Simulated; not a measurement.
All-electron atom: Rn9+ in [Kr] 4d10 4f14 5s2 5p5 5d10 (not the ground configuration). All-electron calculation, scalar-relativistic Kohn-Sham, LDA (Slater exchange, Perdew-Wang correlation), spin-polarised, spherical densities, finite nucleus; open shells are filled with parallel spins first (spin-orbit coupling, left out, can overturn this in heavy ions); Fermi nuclear charge, rms radius 5.6915 fm. Program: a radial shooting solver on a logarithmic mesh with Libxc functionals.

Unscreened Slater integrals over Kohn-Sham orbitals (eV). They are taken over the spin-up orbitals.

\begin{tabular}{lr}
integral & value \\ \hline
F0(5d,5d) & 24.107 \\
F2(5d,5d) & 12.865 \\
F4(5d,5d) & 8.7581 \\
F0(5d,5p) & 25.997 \\
F2(5d,5p) & 13.588 \\
G1(5d,5p) & 16.857 \\
G3(5d,5p) & 10.626 \\
F0(5d,5s) & 27.061 \\
G2(5d,5s) & 11.757 \\
F0(5p,5p) & 28.569 \\
F2(5p,5p) & 15.459 \\
F0(5p,5s) & 30.117 \\
G1(5p,5s) & 20.122 \\
F0(5s,5s) & 32.059 \\
\end{tabular}

Derived for the open shells (J is the average intra-shell exchange parameter used in DFT+U). 5p: J = F2/5 = 3.092 eV.

The run behind this took 0.2 s of wall time on one thread (processor not recorded).
